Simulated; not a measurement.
`CC(C)B(F)F` + `C=N` → `C=NB(F)F` + `CCC` at 298.15 K and 1 bar (ligand exchange at a B–C bond).

Calculated with an electronic-structure code (gas phase, PBE0-D4/def2-TZVP geometries, no zero-point term in ΔE). CBS: MP2 limit from def2 TZ/QZ plus the TZ coupled-cluster correction, frozen cores. This one scheme is used for every species. Each species was taken in one conformer, which may not be the lowest.

```
     species  CCSD(T)/CBS energy (Eh)  H − E (kJ/mol)  S (J/(mol·K))
`CC(C)B(F)F`               -342.89198           293.1          357.3
       `C=N`                -94.52360           115.3          227.0
  `C=NB(F)F`               -318.45710           123.0          304.8
       `CCC`               -118.98051           285.9          268.4
```

H − E and S are ideal-gas, rigid-rotor, harmonic terms from PBE0-D4/def2-TZVP, for one conformer and one mirror image of each species. 1 Eh = 2625.50 kJ/mol, R = 8.31446 J/(mol·K).

By hand: ΔE, ΔH, ΔS and ΔG.

ΔE = (-318.45710) + (-118.98051) − (-342.89198) − (-94.52360) = -0.02203 Eh = -57.8 kJ/mol. Δ(H − E) = 123.0 + 285.9 − 293.1 − 115.3 = 0.5, so ΔH = -57.3 kJ/mol. ΔS = 304.8 + 268.4 − 357.3 − 227.0 = -11.1 J/(mol·K). ΔG = -57.3 − 298.15 × (-11.1)/1000 = -54.0 kJ/mol.

By hand: the equilibrium constant, and the temperature at which ΔG would vanish if ΔH and ΔS stayed fixed.

log₁₀ K = −ΔG/(RT ln 10) = 9.5. ΔG = 0 at ΔH/ΔS = 5162 K, far beyond where these terms or the molecules hold.

The number of gas molecules stays the same, so ΔS is small and ΔH decides. A doubt of 5 kJ/mol in ΔE shifts log₁₀ K by 0.9 here. Other conformers and mirror images would add mixing entropy, several J/(mol·K) or more a flexible species. Modes under 60 cm⁻¹, often nearly free rotors, make the harmonic entropy too high. These are equilibria of isolated gas molecules and say nothing of rates. Largest T1 diagnostic: 0.013 (customary marks: 0.02 for closed shells, 0.045 for open ones).

Wall-clock times of runs on species here (5 to 13 atoms): PBE0-D4/def2-TZVP relaxation (4 runs), 8.5 s to 2 min each; PBE0-D4/def2-TZVP vibrational analysis (4 runs), 11 s to 2.8 min each. They ran on 2 to 4 threads of Arm Neoverse V2 (where recorded). Some hosts were shared, and the program was a development build.
